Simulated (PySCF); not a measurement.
**Computed structure and properties of [Tl(NC)2]+**

System: [Tl(NC)2]+ (singlet); start: template (C2v). Method: PySCF 2.14.0, RKS PBE0, Tl def2-SVP with ECP60, N def2-SVP, C def2-SVP; non-relativistic Hamiltonian with scalar-relativistic core potentials where named; density fitting; no spin-orbit coupling.

Input of the relaxation:

```python
mol = gto.M(atom='''
Tl     0.00000     0.00000    -0.22108
N      1.94390    -0.00000     0.64892
C      3.02100    -0.00000     1.13092
N     -1.94390     0.00000     0.64892
C     -3.02100     0.00000     1.13092''',
    basis={'Tl': 'def2-SVP', 'N': 'def2-SVP', 'C': 'def2-SVP'},
    ecp={'Tl': 'def2-SVP'},
    charge=1, spin=0)
mf = dft.RKS(mol, xc='PBE0')
mf.grids.atom_grid = (50, 194)
mf = mf.density_fit()  # fitting sets: Tl def2-universal-JKFIT, N def2-universal-JKFIT, C def2-universal-JKFIT
mf.conv_tol = 1e-08; mf.max_cycle = 55
mf.kernel(dm0)  # dm0: converged density of the start geometry
# quasi-Newton relaxation in Cartesian coordinates to a largest gradient under 0.00045 Eh/bohr, steps kept in the point group
```

Run from Python with OMP_NUM_THREADS=2; the lines above give its settings. Where DIIS fails, smearing, a level shift and second-order steps follow.
It took 72 s on 2 threads of Intel(R) Xeon(R) Platinum 8259CL CPU @ 2.50GHz (Skylake/Cascade Lake), with other jobs on the host, from the converged density of the start.

Course of the relaxation:

| step | energy above end (eV) | largest force component within the symmetry (eV/Å) |
| --- | --- | --- |
| 0 | 0.6946 | 1.296 |
| 1 | 0.5519 | 1.253 |
| 2 | 0.2581 | 1.623 |
| 3 | 0.0586 | 0.784 |
| 4 | 0.0452 | 0.174 |
| 5 | 0.0392 | 0.159 |
| 6 | 0.0288 | 1.281 |
| 7 | 0.0191 | 0.166 |
| 11 | 0.0039 | 0.308 |
| 12 | 0.0013 | 0.102 |
| 13 | 0.0005 | 0.186 |
| 14 | 0.0001 | 0.087 |
| 15 | 0.0000 | 0.017 |
| 16 | 0.0000 | 0.000 |
(The steps between are left out.)

Relaxed geometry (D∞h):

```xyz
5

Tl    0.0000    0.0000    0.6674
N     1.9779    0.0000    0.6675
C     3.1723    0.0000    0.6681
N    -1.9779    0.0000    0.6675
C    -3.1723    0.0000    0.6681
```

```
    contact      Å
Tl1–N2 (NC)  1.978
Tl1–N4 (NC)  1.978
```

On the finer grid (75, 302):

```yaml
HOMO: -14.08 eV
LUMO: -9.54 eV
Dipole_about_the_centre_of_mass: 0.00 D
Set_of_Mulliken_populations_of_Tl1_outside_the_core_potential: s 3.24, p 6.54, d 9.97
D3_BJ_dispersion_energy_not_in_the_energies: -0.111 eV
```

```json
{"atom": "Tl1", "Mulliken (e)": "1.25", "Löwdin (e)": "1.06", "spin (e)": "0.00"}
{"atom": "N2", "Mulliken (e)": "-0.23", "Löwdin (e)": "-0.17", "spin (e)": "0.00"}
{"atom": "C3", "Mulliken (e)": "0.11", "Löwdin (e)": "0.14", "spin (e)": "0.00"}
{"atom": "N4", "Mulliken (e)": "-0.23", "Löwdin (e)": "-0.17", "spin (e)": "0.00"}
{"atom": "C5", "Mulliken (e)": "0.11", "Löwdin (e)": "0.14", "spin (e)": "0.00"}
```

On the grid (50, 194), as all that follows. Harmonic modes: a minimum; lowest 66 cm⁻¹ (negative: unstable), highest 2104 cm⁻¹, zero-point energy 0.371 eV.

Taking off one NC (charge -1, singlet; the rest: singlet) in vacuum, both parts rigid, costs 15.84 eV; the small basis without counterpoise inflates it. Most of it is the attraction of opposite charges; other ways to part are cheaper, and one spin state was tried for the rest.

Rigid scan of NC along the line from its metal:

| distance to N2 (Å) | energy (eV) |
| --- | --- |
| 1.68 | 1.574 |
| 1.78 | 0.576 |
| 1.88 | 0.120 |
| 1.98 | 0.000 |
| 2.08 | 0.083 |
| 2.18 | 0.279 |
| 2.38 | 0.799 |
| 2.68 | 1.565 |
| 3.08 | 2.337 |
| 3.58 | 2.930 |

One start shape was tried, so this needn't be the lowest isomer.
